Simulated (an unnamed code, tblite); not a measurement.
Isomers of GeC6⁺ (doublet), found by a short tight-binding search and relaxed with PBE0-D4/def2-SVP in the unnamed code.

The xTB rows come from tblite.

Run but left out: HF/def2-SVP, B2PLYP/def2-TZVP, MP2/def2-SVP, CCSD/def2-SVP, CCSD(T)/def2-SVP (A: ⟨S²⟩ 0.92 to 2.12, where a pure state has 0.75).

A: At BHLYP-D4/def2-TZVP the charge 1 doublet is spin-contaminated (final ⟨S²⟩ up to 0.86, 0.75 for a pure state).

Other spin states weren't relaxed.

A:

```xyz
7

Ge   -0.094   -2.189   -0.757
C    -0.458   -1.163    0.898
C     0.245    1.463   -0.074
C    -0.433    0.014    1.387
C    -0.161    1.290    1.135
C     0.531    0.922   -1.245
C     0.371   -0.337   -1.344
```

B:

```tsv
atom	x (Å)	y (Å)	z (Å)
Ge1	0.310	1.424	2.165
C2	0.580	0.757	-1.119
C3	-0.239	-0.095	1.048
C4	0.058	-0.422	-1.461
C5	-0.555	-1.507	-1.051
C6	0.410	0.913	0.234
C7	-0.565	-1.071	0.185
```

C:

```xyz
7

Ge    0.010   -3.789   -1.121
C     0.003    0.492    0.165
C    -0.726    1.577    0.683
C    -0.030    2.835    0.746
C     0.730    1.685    0.331
C     0.005   -0.802   -0.224
C     0.008   -2.000   -0.580
```

Q: Estimate which lies lowest at each level, and how far above it the others are (kJ/mol).

A: 
| level | A | B | C |
| --- | --- | --- | --- |
| GFN1-xTB | 11.6 | 0.0 | 112.6 |
| GFN2-xTB | 13.8 | 0.0 | 146.7 |
| PBE-D4/def2-TZVP | 23.8 | 0.0 | 106.6 |
| r2SCAN-D4/def2-TZVP | 29.2 | 0.0 | 105.1 |
| PBE0-D4/def2-TZVP | 41.6 | 0.0 | 98.9 |
| BHLYP-D4/def2-TZVP | 16.2 | 0.0 | 67.1 |
Point groups (tolerance 0.1 Å): A Cs, B Cs, C Cs. Lower isomers may exist.

Cost (inputs of 7 atoms), wall time on Arm Neoverse V1: BHLYP-D4/def2-TZVP single point in the unnamed code (3 runs), 14 to 20 s each on 4 threads. The times give a sense of scale. The hosts were shared, so the times are rough. The unnamed code was a development build.
